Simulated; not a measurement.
`O[Si](O)(O)[O][Al]([F])[Cl]` + `BOC(C)C` → `CC(C)[O][Al]([F])[Cl]` + `BO[Si](O)(O)O`  (redistribution)

Gas-phase electronic energies from the program, PBE0-D4/def2-TZVP geometries. CBS: MP2 limit from def2 TZ/QZ plus the TZ coupled-cluster correction, frozen cores. DFT in def2-TZVPP. B3LYP here is the variant with VWN-RPA as its local correlation; programs differ in this. Each species was taken in one conformer, which may not be the lowest.

`O[Si](O)(O)[O][Al]([F])[Cl]`:

```xyz
11

O     1.954    0.282    0.499
Si    0.433    0.680    0.075
O     0.577    1.858   -1.047
O    -0.381    1.120    1.418
O    -0.422   -0.550   -0.535
Al   -1.293   -1.960   -0.362
F    -2.537   -2.244   -1.385
Cl   -0.830   -3.398    1.051
H     2.633    0.422   -0.162
H    -0.197    2.070   -1.570
H     0.062    1.721    2.018
```

`BOC(C)C`:

Z-matrix (Å, degrees):
```
C
O 1 1.430
C 1 1.512 2 108.3
C 1 1.512 2 108.3 3 -122.5
H 1 1.097 2 108.1 3 118.7
B 2 1.338 1 122.4 3 -119.4
H 3 1.092 1 110.4 2 -179.9
H 3 1.092 1 110.8 2 60.0
H 3 1.093 1 110.3 2 -60.0
H 4 1.092 1 110.8 2 -60.1
H 4 1.092 1 110.4 2 179.8
H 4 1.092 1 110.3 2 59.9
H 6 1.204 2 120.3 1 -0.0
H 6 1.197 2 117.1 1 180.0
```

`CC(C)[O][Al]([F])[Cl]`:

Z-matrix (Å, degrees):
```
C
C 1 1.516
H 1 1.095 2 110.4
H 1 1.092 2 110.9 3 119.6
H 1 1.092 2 110.5 3 -120.4
C 2 1.516 1 112.2 3 -58.9
O 2 1.414 1 110.5 3 64.8
H 2 1.097 1 108.8 3 -179.2
H 6 1.095 2 110.4 1 58.8
H 6 1.093 2 110.9 1 -60.9
H 6 1.092 2 110.5 1 179.1
Al 7 1.665 2 136.1 1 -61.9
F 12 1.642 7 122.1 2 0.0
Cl 12 2.071 7 119.6 2 -180.0
```

`BO[Si](O)(O)O`:

```xyz
11

B     0.165   -2.049    0.048
O    -0.476   -0.913    0.380
Si   -0.205    0.662   -0.009
O     0.382    0.863   -1.510
O    -1.618    1.457   -0.027
O     0.828    1.167    1.148
H    -0.237   -3.082    0.502
H     1.117   -2.015   -0.690
H     1.280    0.574   -1.674
H    -2.258    1.231    0.649
H     1.022    2.105    1.181
```

```json
{"level": "PBE-D4", "ΔE (kcal/mol)": "10.2"}
{"level": "r2SCAN-D4", "ΔE (kcal/mol)": "10.3"}
{"level": "ωB97X-V", "ΔE (kcal/mol)": "10.2"}
{"level": "B3LYP", "ΔE (kcal/mol)": "10.8"}
{"level": "SCS-MP2/def2-TZVPP", "ΔE (kcal/mol)": "10.9"}
{"level": "HF/def2-QZVPP", "ΔE (kcal/mol)": "11.1"}
{"level": "MP2/def2-QZVPP", "ΔE (kcal/mol)": "11.0"}
{"level": "MP2/CBS(def2)", "ΔE (kcal/mol)": "11.0"}
```

(1) What does CCSD(T)/CBS give? (Estimate.)

Largest T1 diagnostic among the species: 0.012.

Results:

(1) The calculation gave: +11.0 kcal/mol. The listed levels differ from it by -0.8, -0.7, -0.8, -0.2, -0.1, 0.1, 0.0, 0.0 kcal/mol.

CCSD(T)/CBS has its own doubt, a few kJ/mol and more with outer-core shells, so smaller differences from it don't rank the levels.

Wall-clock times of runs on species here (11 to 14 atoms): PBE-D4/def2-TZVPP single point (4 runs), 2.3 to 9.5 s each on 2 to 4 threads, plus one NVIDIA H100 GPU for one of the runs; r2SCAN-D4/def2-TZVPP single point (4 runs), 2.6 to 16 s each on 2 to 4 threads, plus one NVIDIA H100 GPU for one of the runs; PBE0-D4/def2-TZVP relaxation (4 runs), 18 to 91 s each on 2 to 4 threads, plus one NVIDIA H100 GPU for 2 of the runs; PBE0-D4/def2-TZVP vibrational analysis (3 runs), 2.7 to 3 min each on 2 to 4 threads, plus one NVIDIA H100 GPU for one of the runs. They ran on AMD EPYC 7R13 or Arm Neoverse V1 (where recorded). Some hosts and some GPUs were shared, and the program was a development build.
